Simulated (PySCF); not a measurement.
Cartesian coordinates in Å; atom numbers follow the order of the lines, from 1:
```xyz
24

In    1.295    0.007    0.846
C     1.028   -0.007    2.994
H    -0.043    0.053    3.234
H     1.544    0.846    3.459
H     1.436   -0.931    3.431
C     3.101    0.038   -0.347
H     2.840   -0.005   -1.414
H     3.749   -0.818   -0.106
H     3.673    0.959   -0.160
N    -0.367    1.108   -0.182
C    -0.850    2.417   -0.500
C    -0.962   -0.009   -0.578
C    -2.211   -0.014   -1.410
N    -0.343   -1.119   -0.200
C    -0.796   -2.433   -0.543
H    -0.926    2.604   -1.589
H    -0.156    3.170   -0.098
H    -1.843    2.637   -0.061
H    -1.946    0.019   -2.480
H    -2.838    0.862   -1.195
H    -2.803   -0.923   -1.241
H    -0.099   -3.178   -0.134
H    -0.844   -2.607   -1.636
H    -1.795   -2.674   -0.130
```

Geometry: PBE0-D3(BJ)/def2-SVP; GIAO shifts from PySCF 2.14.0 with density-fitted response routines, gas phase, scalar relativity only through the core potential, averaged over equivalent atoms.

At PBE0/pcSseg-1 (def2-TZVP on In) (261 basis functions, 96 s wall time on 1 thread of an Arm Neoverse V1, shared host):
```tsv
atoms	δ (ppm)
C12	176.6
C11/C15	34.1
C13	10.8
C2/C6	-10.3
H16/H17/H18/H22/H23/H24	2.76
H19/H20/H21	1.75
H3/H4/H5/H7/H8/H9	-0.18
N10/N14	155.9
```

Scale: 13C (σ = 184.41 ppm) and 1H (σ = 31.27 ppm) vs TMS; 15N (σ = 265.67 ppm) vs NH3 (reference shieldings calculated alike).

Task: Estimate the result of repeating the calculation with KT2/pcSseg-1 (def2-TZVP on In).

Result: 
```csv
atoms,δ at KT2/pcSseg-1 (def2-TZVP on In),change
C12,163.3,-13.3
C11/C15,34.8,+0.7
C13,9.6,-1.2
C2/C6,-7.5,+2.8
H16/H17/H18/H22/H23/H24,2.86,+0.10
H19/H20/H21,1.72,-0.03
H3/H4/H5/H7/H8/H9,-0.07,+0.11
N10/N14,154.2,-1.7
```

Referencing at the same level of theory: 13C (σref 183.22) and 1H (σref 31.18) against TMS; NH3 for 15N (σref 264.30).

The largest change is at C12 (carbon bonded to C, 2 N). Cost: 261 basis functions, 110 s wall time on 1 thread of an Arm Neoverse V1, shared host. The order of the carbon signals is the same at both levels.

In is described by an effective core potential, so it has no shielding of its own here; spin–orbit effects on the atoms bonded to it, which can be large, are absent, and the values of these neighbours are rough. Experimental scales use liquid or dissolved standards, which lie at an offset from isolated NH3 (liquid NH3: subtract about 20 ppm). Unscaled 15N shifts of sp2 nitrogen come out 20 to 40 ppm too high even then.
